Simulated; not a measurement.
The numbers below are computed, except where a source is named.
Minus the highest occupied eigenvalue as an estimate of the ionisation energy, Am to Am19+. The LB94 potential has the -1/r tail that LDA and GGA lack but no energy functional. Level of theory: scalar-relativistic Kohn-Sham, LB94 model potential, spin-polarised, spherical densities, finite nucleus; open shells are filled with parallel spins first (spin-orbit coupling, left out, can overturn this in heavy ions); Fermi nuclear charge, rms radius 5.9048 fm (a radial shooting solver on a logarithmic mesh with Libxc functionals).

species,configuration,HOMO,-e(HOMO) (eV),<r> (bohr),"IE, NIST (eV)",kind
Am,[Rn] 5f7 7s2,7s down,6.679,3.90,5.974,exp.
Am+,[Rn] 5f7 7s1,7s up,13.661,3.46,11.7,semi-emp.
Am2+,[Rn] 5f7,5f up,24.101,1.30,21.7,semi-emp.
Am3+,[Rn] 5f6,5f up,38.256,1.23,36.8,semi-emp.
Am4+,[Rn] 5f5,5f up,53.780,1.17,50,theory
Am5+,[Rn] 5f4,5f up,70.479,1.13,68,theory
Am6+,[Rn] 5f3,5f up,88.225,1.09,95,theory
Am7+,[Hg] 5f3 6p5,5f up,104.18,1.08,110,theory
Am8+,[Hg] 5f3 6p4,5f up,120.70,1.06,125,theory
Am9+,[Hg] 5f3 6p3,5f up,137.80,1.05,141,theory
Am10+,[Hg] 5f3 6p2,5f up,155.29,1.03,163,theory
Am11+,[Hg] 5f2 6p2,5f up,176.38,1.01,184,theory
Am12+,[Hg] 5f1 6p2,6p up,197.52,1.38,206,theory
Am13+,[Hg] 6p2,6p up,216.06,1.35,225,theory
Am14+,[Hg] 6p1,6p up,233.48,1.33,242,theory
Am15+,[Hg],6s,295.22,1.17,284,theory
Am16+,[Xe] 4f14 5d10 6s1,6s up,315.44,1.16,305,theory
Am17+,[Xe] 4f14 5d10,5d,430.86,0.777,424,theory
Am18+,[Xe] 4f14 5d9,5d down,459.67,0.768,451,theory
Am19+,[Xe] 4f14 5d8,5d down,488.95,0.760,481,theory

Reference values: NIST Atomic Spectra Database (exp. = measured, semi-emp. = semi-empirical, theory = theoretical value adopted there). Open shells are spherical and high-spin; term and fine-structure splittings are not resolved. Spin-orbit splitting is averaged out at the scalar-relativistic level.

Timing: 20 timed runs behind this took 0.33 to 5.4 s of wall time each (median 0.4 s), on one thread (processor not recorded).
